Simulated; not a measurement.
`NC(S)[SiH2]Cl` + `NC[SiH3]` → `NC([SiH3])[SiH2]Cl` + `NCS`  (formal exchange of groups at the Si–C bond)

Gas-phase electronic energies from the program, PBE0-D4/def2-TZVP geometries. CCSD(T)/CBS is the MP2 limit (def2-TZVPP, def2-QZVPP) plus CCSD(T) − MP2 in def2-TZVPP, frozen cores. Functionals use def2-TZVPP. B3LYP here is the variant with VWN-RPA as its local correlation; programs differ in this. One conformer a species, not always the lowest.

```json
{"level": "PBE0-D4", "ΔE (kJ/mol)": "-4.5"}
{"level": "ωB97M-V", "ΔE (kJ/mol)": "-4.5"}
{"level": "B3LYP", "ΔE (kJ/mol)": "-2.0"}
{"level": "CCSD/def2-TZVPP", "ΔE (kJ/mol)": "-4.7"}
{"level": "CCSD(T)/def2-TZVPP", "ΔE (kJ/mol)": "-4.5"}
{"level": "SCS-MP2/def2-QZVPP", "ΔE (kJ/mol)": "-3.7"}
{"level": "MP2/CBS(def2)", "ΔE (kJ/mol)": "-3.4"}
{"level": "CCSD/CBS(def2)", "ΔE (kJ/mol)": "-4.2"}
```

Q: What does CCSD(T)/CBS give? (Best estimate.)

A: The calculation gave: -4.0 kJ/mol. The listed levels differ from it by -0.5, -0.5, 2.0, -0.7, -0.5, 0.3, 0.6, -0.2 kJ/mol.

Largest T1 diagnostic among the species: 0.011.

CCSD(T)/CBS has its own doubt, a few kJ/mol and more with outer-core shells, so smaller differences from it don't rank the levels.

Wall times of runs on species here (8 to 13 atoms): PBE0-D4/def2-TZVPP single point (4 runs), 1.8 to 5.5 s each; CCSD(T)/def2-TZVPP single point (4 runs), 24 s to 15 min each. They ran on 2 to 4 threads of Arm Neoverse V1 or Arm Neoverse V2. The hosts were shared, so the times are rough. The program was a development build.
